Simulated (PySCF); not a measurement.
Question: Write Cartesian coordinates for Ag(PMe3)H, `[H][Ag]<-[P](C)(C)C` as optimised with PBE0-D3(BJ)/def2-SVP. (Singlet state.)

Answer: 
```xyz
15
C3H10AgP angstrom
Ag     0.022   -0.016   -2.698
P     -0.003   -0.005   -0.281
C      1.269   -1.055    0.516
C      0.266    1.628    0.501
C     -1.558   -0.582    0.494
H      1.195   -1.017    1.614
H      2.267   -0.714    0.206
H      1.147   -2.094    0.177
H      1.231    2.035    0.167
H     -0.523    2.322    0.176
H      0.261    1.558    1.600
H     -2.387    0.061    0.166
H     -1.773   -1.607    0.161
H     -1.494   -0.562    1.594
H      0.045   -0.027   -4.347
```

Any rigid rotation of these coordinates is as good. Atoms count from 1 in this order. All 3 C–P bonds measure 1.831 Å. P2 (phosphorus bonded to Ag and 3 C) is distorted tetrahedral (angles from 102.9° to 115.5°).

Bonds between heavy atoms (Å): Ag1–P2 2.417, P2–C3 1.831, P2–C4 1.831, P2–C5 1.831.

Method: PBE0-D3(BJ)/def2-SVP geometry optimisation, gas phase, def2 core potentials past Kr in PySCF 2.14.0.

Point group: C3v (tolerance 0.08 Å). No frequency check.

The PBE0-D3(BJ)/def2-SVP geometry optimisation behind this (15 atoms in its input) needed 47 s of wall time on one thread of Arm Neoverse V2, with a peak memory of 0.62 GiB. The host was shared, so the time is rough.
